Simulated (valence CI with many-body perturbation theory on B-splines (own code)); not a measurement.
**E1 line list for At III**

Calculated by configuration interaction combined with many-body perturbation theory (CI+MBPT): five valence electrons over a frozen Dirac-Fock core [Xe] 4f14 5d10, radial functions for each j: 11 s, 11 p, 10 d, 8 f, 5 g, 2 h, with the one-electron correlation potential Σ1, the two-electron term Σ2, the three-electron term Σ3, Breit, model QED; selected CI, second order for the rest, scaled by the run's own slope (own B-spline code, finite nucleus).

No measured spectrum was set against this ion. As an estimate, levels hold to about 250 cm⁻¹ or 0.2 % of their energy and the worst to 1 %, as in measured heavy ions of charge 2 to 7. Among the levels kept, up to 3100 cm⁻¹ of a level comes from second order outside the variational space, and about a tenth of that is noise between levels of different J, which matters for small intervals.

Lines 251 to 300 of 598 in falling wavelength, among levels below 23.977 eV, chosen from the strongest by gf and those to the six lowest levels. Wavelengths and rates use the calculated energies, so an error of 200 cm⁻¹ moves a line at 3720 Å by 0.74 % and its rate by three times that or more. Electric multipoles are in the length gauge, E1 and E2 with the static RPA response of the core. Weak lines are less certain than strong ones. Lines between different terms over intervals too small for the method are left out, as are lines whose strength nearly cancels. Where a level lies close to another of its J and parity, the split of strength between their lines is uncertain. The highest levels of a list are the least certain.

Levels are named by their leading jj configuration (3d3/2^4 stands for four electrons in 3d with j = 3/2), which in mixed levels can hold well under half, so a name can repeat and another be missing. Letters in brackets count levels of one name in rising energy.

```
λ vac (Å)                               Upper                               Lower   A (s⁻¹)  log gf  Branch %
     3720          (6s^2 6p3/2^2 7p3/2) J=5/2          (6s^2 6p3/2^2 6d5/2) J=7/2  1.09e+08    0.13      24.8
     3708      (6s^2 6p1/2 6p3/2 6f7/2) J=7/2          (6s^2 6p3/2^2 6d3/2) J=5/2  2.07e+07   -0.47      10.4
     3658      (6s^2 6p1/2 6p3/2 7p3/2) J=7/2      (6s^2 6p1/2 6p3/2 6d3/2) J=7/2  3.18e+07   -0.29       7.5
     3654          (6s^2 6p3/2^2 7p3/2) J=7/2          (6s^2 6p3/2^2 6d5/2) J=7/2  2.69e+07   -0.37       5.8
     3621      (6s^2 6p1/2 6p3/2 8p1/2) J=1/2             (6s^2 6p3/2^2 7s) J=3/2  7.54e+07   -0.53      42.2
     3591          (6s^2 6p1/2^2 6f7/2) J=7/2  (6s^2 6p1/2 6p3/2 6d5/2) J=5/2 [b]  4.13e+07   -0.19      19.3
     3587  (6s^2 6p1/2 6p3/2 7p3/2) J=3/2 [a]         (6s^2 6p1/2 6p3/2 7s) J=5/2  5.46e+07   -0.38      16.1
     3586  (5f7/2 6s^2 6p1/2 6p3/2) J=5/2 [b]        (6s 6p1/2 6p3/2^3) J=3/2 [a]  3.32e+07   -0.42       6.8
     3580          (6s^2 6p1/2^2 6f5/2) J=5/2  (6s^2 6p1/2 6p3/2 6d5/2) J=3/2 [b]  1.79e+07   -0.69       7.4
     3555  (6s^2 6p1/2 6p3/2 7d5/2) J=3/2 [a]  (6s^2 6p1/2 6p3/2 7p3/2) J=3/2 [b]  4.16e+07   -0.50       0.9
     3536          (6s^2 6p3/2^2 7p3/2) J=5/2             (6s^2 6p3/2^2 7s) J=3/2  1.09e+08    0.09      24.6
     3525  (6s^2 6p1/2 6p3/2 7d5/2) J=3/2 [b]  (6s^2 6p1/2 6p3/2 7p3/2) J=1/2 [b]  1.45e+08    0.03       4.4
     3508      (6s^2 6p1/2 6p3/2 7p1/2) J=5/2     (6s^2 6p1/2 6p3/2 7s) J=3/2 [a]  2.05e+07   -0.65       8.8
     3496          (6s^2 6p3/2^2 7p3/2) J=1/2             (6s^2 6p3/2^2 7s) J=3/2  1.80e+08   -0.18      56.0
     3483  (6s^2 6p1/2 6p3/2 7p3/2) J=3/2 [b]     (6s^2 6p1/2 6p3/2 7s) J=3/2 [c]  1.68e+08    0.09      39.3
     3470      (6s^2 6p1/2 6p3/2 7d5/2) J=1/2  (6s^2 6p1/2 6p3/2 7p3/2) J=1/2 [b]  1.98e+08   -0.15       7.0
     3469          (6s^2 6p1/2^2 7d3/2) J=3/2          (6s^2 6p1/2^2 7p3/2) J=3/2  6.22e+07   -0.35       5.7
     3452      (6s^2 6p1/2 6p3/2 6f7/2) J=9/2          (6s^2 6p3/2^2 6d3/2) J=7/2  1.66e+07   -0.53       8.2
     3395          (6s^2 6p1/2^2 9d3/2) J=3/2          (6s^2 6p1/2^2 8p1/2) J=1/2  5.92e+07   -0.39       8.8
     3393  (6s^2 6p1/2 6p3/2 7d3/2) J=1/2 [a]  (6s^2 6p1/2 6p3/2 7p3/2) J=1/2 [a]  1.06e+08   -0.43       6.3
     3371  (6s^2 6p1/2 6p3/2 7p1/2) J=3/2 [b]         (6s^2 6p1/2 6p3/2 7s) J=1/2  4.17e+07   -0.55      12.4
     3368  (6s^2 6p1/2 6p3/2 7p3/2) J=1/2 [a]          (6s 6p1/2^2 6p3/2^2) J=1/2  5.34e+07   -0.74      12.7
     3357  (6s^2 6p1/2 6p3/2 7d3/2) J=3/2 [b]  (6s^2 6p1/2 6p3/2 7p3/2) J=5/2 [b]  4.85e+07   -0.48       1.7
     3354  (5f5/2 6s^2 6p1/2 6p3/2) J=7/2 [a]  (6s^2 6p1/2 6p3/2 6d3/2) J=5/2 [b]  1.72e+07   -0.64       3.4
     3350      (6s^2 6p1/2 6p3/2 7d3/2) J=7/2      (6s^2 6p1/2 6p3/2 7p3/2) J=7/2  1.13e+08    0.18      21.0
     3346  (6s^2 6p1/2 6p3/2 7d5/2) J=5/2 [a]  (6s^2 6p1/2 6p3/2 7p3/2) J=3/2 [a]  1.49e+08    0.18       5.0
     3328  (6s^2 6p1/2 6p3/2 7p3/2) J=5/2 [b]     (6s^2 6p1/2 6p3/2 7s) J=3/2 [c]  4.66e+07   -0.33      11.5
     3321  (5f5/2 6s^2 6p1/2 6p3/2) J=3/2 [b]  (6s^2 6p1/2 6p3/2 6d3/2) J=1/2 [b]  3.99e+07   -0.58       7.0
     3319      (6s^2 6p1/2 6p3/2 7p3/2) J=7/2         (6s^2 6p1/2 6p3/2 7s) J=5/2  2.62e+08    0.54      61.3
     3313         (6s^2 6p1/2 6p3/2 8s) J=5/2  (6s^2 6p1/2 6p3/2 7p1/2) J=3/2 [b]  4.19e+07   -0.38       2.7
     3304  (6s^2 6p1/2 6p3/2 7d5/2) J=5/2 [b]  (6s^2 6p1/2 6p3/2 7p3/2) J=5/2 [b]  1.42e+08    0.15       5.9
     3302  (6s^2 6p1/2 6p3/2 7d3/2) J=5/2 [b]  (6s^2 6p1/2 6p3/2 7p3/2) J=3/2 [b]  2.26e+07   -0.65       1.1
     3299          (6s^2 6p1/2^2 7p3/2) J=3/2             (6s^2 6p1/2^2 7s) J=1/2  2.86e+08    0.27      69.8
     3297          (6s^2 6p3/2^2 7p3/2) J=5/2             (6s^2 6p3/2^2 7s) J=5/2  1.56e+08    0.18      35.4
     3293  (6s^2 6p1/2 6p3/2 7p1/2) J=3/2 [b]     (6s^2 6p1/2 6p3/2 7s) J=3/2 [a]  1.01e+08   -0.18      30.3
     3292  (6s^2 6p1/2 6p3/2 7p3/2) J=5/2 [a]     (6s^2 6p1/2 6p3/2 7s) J=3/2 [a]  2.26e+08    0.34      53.3
     3282          (5f7/2 6s^2 6p1/2^2) J=7/2          (6s 6p1/2^2 6p3/2^2) J=5/2  4.84e+07   -0.20       9.7
     3271  (6s^2 6p1/2 6p3/2 7d3/2) J=5/2 [a]  (6s^2 6p1/2 6p3/2 7p3/2) J=5/2 [a]  5.98e+07   -0.24       4.3
     3247  (6s^2 6p1/2 6p3/2 7d5/2) J=7/2 [a]  (6s^2 6p1/2 6p3/2 7p3/2) J=5/2 [a]  3.98e+08    0.70      53.9
     3245      (6s^2 6p1/2 6p3/2 7d5/2) J=9/2      (6s^2 6p1/2 6p3/2 7p3/2) J=7/2  3.95e+08    0.79      88.6
     3245          (6s^2 6p3/2^2 7p3/2) J=7/2             (6s^2 6p3/2^2 7s) J=5/2  2.62e+08    0.52      56.7
     3244  (6s^2 6p1/2 6p3/2 7p3/2) J=3/2 [a]          (6s 6p1/2^2 6p3/2^2) J=1/2  5.17e+07   -0.49      15.2
     3242  (6s^2 6p1/2 6p3/2 7d5/2) J=7/2 [b]  (6s^2 6p1/2 6p3/2 7p3/2) J=5/2 [b]  3.41e+08    0.63      12.2
     3238  (6s^2 6p1/2 6p3/2 7p3/2) J=3/2 [b]         (6s^2 6p1/2 6p3/2 7s) J=5/2  7.45e+07   -0.33      17.4
     3237          (6s^2 6p1/2^2 7d5/2) J=5/2          (6s^2 6p1/2^2 7p3/2) J=3/2  4.06e+08    0.58      16.1
     3235     (6s^2 6p1/2 6p3/2 8s) J=3/2 [a]  (6s^2 6p1/2 6p3/2 7p1/2) J=3/2 [a]  9.00e+07   -0.25       6.1
     3228  (6s^2 6p1/2 6p3/2 7p3/2) J=1/2 [a]         (6s^2 6p1/2 6p3/2 7s) J=1/2  7.35e+07   -0.64      17.4
     3222  (6s^2 6p1/2 6p3/2 7d3/2) J=5/2 [b]      (6s^2 6p1/2 6p3/2 7p3/2) J=7/2  2.10e+07   -0.71       1.0
     3214          (6s^2 6p1/2^2 9d5/2) J=5/2  (6s^2 6p1/2 6p3/2 7p3/2) J=5/2 [b]  2.20e+07   -0.69       2.0
     3213  (6s^2 6p1/2 6p3/2 7d3/2) J=3/2 [b]  (6s^2 6p1/2 6p3/2 7p3/2) J=3/2 [b]  7.18e+07   -0.35       2.5
```

Task: How does gf follow from A for the line at 3393 Å?

Result: gf = 1.4992 × (2J+1)_upper × A / σ², with σ = 29472 cm⁻¹ and 2J+1 = 2: gf = 0.368.

Cost: the run behind this took 10 min on one thread of Intel Xeon at 2.3 GHz. The host was shared with other jobs, which can slow a run.
